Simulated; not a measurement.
`C[B](F)[SbH][Cl]` + `[SiH3]I` → `CB(F)I` + `[SiH3][SbH][Cl]` at 500 K and 1 bar (redistribution).

Computed with an electronic-structure code on PBE0-D4/def2-TZVP structures; ΔE is electronic, products minus reactants. CCSD(T)/CBS adds triple-zeta CCSD(T) − MP2 to the extrapolated MP2 energy (def2 sets, frozen cores). def2 core potentials past Kr. For I, Sb outer-core shells are correlated without core-valence functions, which leaves a few kJ/mol of doubt a bond. Each species was taken in one conformer, which may not be the lowest.

```json
{"species": "`C[B](F)[SbH][Cl]`", "CCSD(T)/CBS energy (Eh)": "-864.93191", "H − E (kJ/mol)": "181.9", "S (J/(mol·K))": "452.5"}
{"species": "`[SiH3]I`", "CCSD(T)/CBS energy (Eh)": "-588.34840", "H − E (kJ/mol)": "91.1", "S (J/(mol·K))": "303.2"}
{"species": "`CB(F)I`", "CCSD(T)/CBS energy (Eh)": "-461.98270", "H − E (kJ/mol)": "148.3", "S (J/(mol·K))": "376.6"}
{"species": "`[SiH3][SbH][Cl]`", "CCSD(T)/CBS energy (Eh)": "-991.30233", "H − E (kJ/mol)": "124.5", "S (J/(mol·K))": "394.2"}
```

H − E and S are ideal-gas, rigid-rotor, harmonic terms from PBE0-D4/def2-TZVP, for one conformer and one mirror image of each species. 1 Eh = 2625.50 kJ/mol, R = 8.31446 J/(mol·K).

By hand: ΔE, ΔH, ΔS and ΔG.

ΔE = (-461.98270) + (-991.30233) − (-864.93191) − (-588.34840) = -0.00472 Eh = -12.4 kJ/mol. Δ(H − E) = 148.3 + 124.5 − 181.9 − 91.1 = -0.2, so ΔH = -12.6 kJ/mol. ΔS = 376.6 + 394.2 − 452.5 − 303.2 = 15.1 J/(mol·K). ΔG = -12.6 − 500 × (15.1)/1000 = -20.1 kJ/mol.

By hand: the equilibrium constant, and the temperature at which ΔG would vanish if ΔH and ΔS stayed fixed.

log₁₀ K = −ΔG/(RT ln 10) = 2.1. ΔH and −TΔS have one sign here, so there is no such temperature.

TΔS isn't small against ΔH here. A doubt of 5 kJ/mol in ΔE shifts log₁₀ K by 0.5 here. Other conformers and mirror images would add mixing entropy, several J/(mol·K) or more a flexible species. Modes under 60 cm⁻¹, often nearly free rotors, make the harmonic entropy too high. These are equilibria of isolated gas molecules and say nothing of rates. Largest T1 diagnostic: 0.013 (customary marks: 0.02 for closed shells, 0.045 for open ones).

Wall times of runs on species here (5 to 9 atoms): PBE0-D4/def2-TZVP relaxation (4 runs), 8 s to 3.2 min each; PBE0-D4/def2-TZVP vibrational analysis (4 runs), 32 s to 2.4 min each. They ran on 2 to 4 threads of AMD EPYC 9R45 (where recorded). Some hosts were shared, and the program was a development build.
